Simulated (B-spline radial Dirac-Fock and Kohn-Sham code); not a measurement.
Form factor and incoherent scattering function of Fr³⁰⁺

System: the Fr³⁰⁺ ion in the configuration 1s2 2s2 2p6 3s2 3p6 3d10 4s2 4p6 4d10 4f11.

Level of theory: configuration-average Dirac-Fock orbitals; a B-spline atomic structure program. f₀ is the Fourier transform of the spherical electron density, S the Waller-Hartree incoherent function, and s = sin θ/λ.

| s (Å⁻¹) | f₀ | S |
| --- | --- | --- |
| 0 | 57.000 | 0.000 |
| 0.06 | 56.868 | 0.095 |
| 0.07 | 56.820 | 0.129 |
| 0.09 | 56.704 | 0.213 |
| 0.11 | 56.558 | 0.317 |
| 0.13 | 56.384 | 0.441 |
| 0.15 | 56.182 | 0.586 |
| 0.18 | 55.828 | 0.837 |
| 0.22 | 55.263 | 1.237 |
| 0.27 | 54.414 | 1.833 |
| 0.32 | 53.418 | 2.526 |
| 0.39 | 51.801 | 3.633 |
| 0.47 | 49.686 | 5.054 |
| 0.57 | 46.737 | 6.988 |
| 0.68 | 43.253 | 9.214 |
| 0.82 | 38.713 | 12.050 |
| 0.99 | 33.437 | 15.330 |
| 1.2 | 27.776 | 19.018 |
| 1.44 | 22.801 | 22.762 |
| 1.74 | 18.656 | 26.893 |
| 2.09 | 15.781 | 31.091 |
| 2.52 | 13.530 | 35.352 |
| 3.04 | 11.278 | 39.266 |

f₀ starts at the number of electrons, 57, and has fallen to half at s ≈ 1.17 Å⁻¹. The sum of ⟨r²⟩ over the electrons is 4.984 bohr².

Values without a named source are computed, but for edge energies of neutral atoms, which are taken from tables.
